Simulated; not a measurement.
Task: Numerical settings for neutral berkelium, [Rn] 5f9 7s2. Calculated with a radial shooting solver on a logarithmic mesh with Libxc functionals: Dirac Kohn-Sham, PBEsol, spin-unpolarised, spherical densities, point nucleus; open shells fill j = l - 1/2 first. The defaults (mesh step 0.008 in ln r, mesh end at 40 bohr or more with all orbitals vanishing there, Anderson mixing 0.5 over 9 steps, residual threshold near 1e-9 with the energy settled to 1e-9 hartree or 1e-11 of itself, here a cap of 96 iterations) give E = -32221.560 hartree and 5f7/2 at -2.630 eV in 16 iterations. Run on one thread of a shared host, so times are rough (Arm Neoverse V2): 0.22 s of CPU time, 0.22 s wall, 16 iterations on 2728 mesh points. One setting is changed at a time: mesh step in ln r 0.12; mesh step in ln r 0.03; mesh step in ln r 0.2; mesh end (bohr) 2; mesh end (bohr) 5; residual threshold 1e-13; residual threshold 0.1; mixing 0.2; linear mixing, mixing 0.5; linear mixing, mixing 0.2; mixing history 20; iteration cap 2. Which runs fail to converge, and which converge to a wrong energy?

Result: Not converged within the cap: mesh step in ln r 0.12; mesh step in ln r 0.2; iteration cap 2. Settled on a wrong energy, with an occupied level pushed above zero by the early mesh end: mesh end (bohr) 2 (+27.1 hartree); mesh end (bohr) 5 (+0.274 hartree). Apart from these: no run marked as converged misses the energy by more than 1 mhartree.
